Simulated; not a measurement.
Results of a calculation; reference values are marked as such.
Polarisability of the dubnium ion Db2+, [Rn] 5f14 6d2 7s1, at imaginary frequency. Level of theory: scalar-relativistic Kohn-Sham, PBE, spin-unpolarised, spherical densities, finite nucleus; Fermi nuclear charge, rms radius 5.96 fm (estimated from 0.836 A^(1/3) + 0.57 fm) (a radial shooting solver on a logarithmic mesh with Libxc functionals). Response by self-consistent Sternheimer equations with the Hartree and adiabatic LDA kernel, the relativistic mass of each level held fixed and spin-orbit coupling left out.

w (hartree),alpha1(iw) (bohr^3)
0.00266,23.68
0.0143,23.64
0.0360,23.42
0.0697,22.73
0.118,21.21
0.186,18.64
0.280,15.26
0.413,11.71
0.605,8.561
0.892,6.016
1.35,4.025
2.12,2.477
3.59,1.320
6.94,0.5352
17.5,0.1232

Static values: alpha1 = 23.69 bohr^3 (3.510 angstrom^3; uncoupled 39.02). C6 = 191.6, triple-dipole C9 = 2984 atomic units. One-pole (London) frequency 4 C6 / (3 alpha1^2) = 0.455 hartree, against 0.685 for minus the highest occupied eigenvalue.

Timing: the calculation behind this took 2.1 s of wall time on one thread (processor not recorded).
